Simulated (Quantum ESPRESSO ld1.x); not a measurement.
The protactinium ion Pa68+, configuration [Ar] 3d5.

Method: Dirac Kohn-Sham, revPBE, spin-unpolarised, spherical densities, point nucleus; open shells fill j = l - 1/2 first; computed with ld1.x of Quantum ESPRESSO 7.5.

Energy parts (eV):
total: -610187
kinetic: 768779
electron-nucleus: -1445891
Hartree: 74487
exchange-correlation: -7562

Orbitals (lengths in bohr, moments of r in powers of bohr; r(max) is where P^2 peaks):
| orbital | occ. | eigenvalue (eV) | <r> | r(max) | small-component weight |
|---|---|---|---|---|---|
| 1s1/2 | 2 | -117911 | 0.01386 | 0.0083 | 1.24e-01 |
| 2s1/2 | 2 | -25963.7 | 0.05716 | 0.049 | 2.95e-02 |
| 2p1/2 | 2 | -25239.4 | 0.04636 | 0.036 | 2.95e-02 |
| 2p3/2 | 4 | -21575.3 | 0.05630 | 0.044 | 2.52e-02 |
| 3s1/2 | 2 | -9792.23 | 0.1438 | 0.136 | 1.09e-02 |
| 3p1/2 | 2 | -9496.12 | 0.1345 | 0.126 | 1.09e-02 |
| 3p3/2 | 4 | -8568.69 | 0.1503 | 0.142 | 9.67e-03 |
| 3d3/2 | 4 | -8151.33 | 0.1286 | 0.108 | 9.45e-03 |
| 3d5/2 | 1 | -7953.83 | 0.1333 | 0.113 | 9.16e-03 |

The highest occupied level is 3d5/2 at -7953.8 eV. Summed over all electrons, <r^2> = 0.3214 bohr^2, which gives a Langevin (diamagnetic) susceptibility term of -0.255 x 10^-6 cm^3/mol. For comparison, the ionisation energy in NIST's Atomic Spectra Database is 8040 eV (theoretical). In exact Kohn-Sham theory the highest level is minus the ionisation energy, but local and semilocal functionals leave it too shallow, through self-interaction and a potential that decays too fast; potentials with the right tail come closer.

Beside tabulated values, note that spin-unpolarised runs miss the spin-polarisation part of the exchange energy of open shells.

The calculation behind this took 1.4 s of wall time on one thread (processor not recorded).
